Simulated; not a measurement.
Gas-phase electronic energies from the program, PBE0-D4/def2-TZVP geometries. CBS: MP2 limit from def2 TZ/QZ plus the TZ coupled-cluster correction, frozen cores. This one scheme is used for every species. Functionals use def2-TZVPP. Scalar relativity is left out up to krypton. One conformer a species, not always the lowest.

`O[CH2][ZnH]` + `C#CB(C)C` → `C[B](C)[ZnH]` + `C#CCO`  (formal exchange of groups at a Zn–C bond)

```
       species  PBE-QIDH energy (Eh)
 `O[CH2][ZnH]`           -1894.49112
    `C#CB(C)C`            -181.24328
`C[B](C)[ZnH]`           -1884.02434
       `C#CCO`            -191.68506
```

Task: Work out ΔE.

Result: ΔE = (-1884.02434) + (-191.68506) − (-1894.49112) − (-181.24328) = 0.02500 Eh = +15.7 kcal/mol. CCSD(T)/CBS gives +16.5 kcal/mol.

Largest T1 diagnostic among the species: 0.014.

At CCSD(T), def2-SVP lies −3.4 kcal/mol from the extrapolated value and def2-TZVPP −0.3 kcal/mol. Leaving LDA and LC-ωPBE aside and taking each functional with its dispersion term where it has one, the values, not all of them listed here, spread over 2.2 kcal/mol, from PBE0-D4 to BLYP-D4. LDA lies −0.9 kcal/mol from PBE without D4. From r2SCAN to r2SCAN0 (25 % exact exchange), in def2-TZVPP and without D4, ΔE moves by −0.9 kcal/mol.

Wall-clock times of runs on species here (7 to 12 atoms): BLYP-D4/def2-TZVPP single point (4 runs), 0.95 to 3 s each; PBE0-D4/def2-TZVP vibrational analysis (4 runs), 42 s to 3.7 min each. They ran on 2 to 4 threads of Arm Neoverse V1 (where recorded). Some hosts were shared with other jobs. The program was a development build.
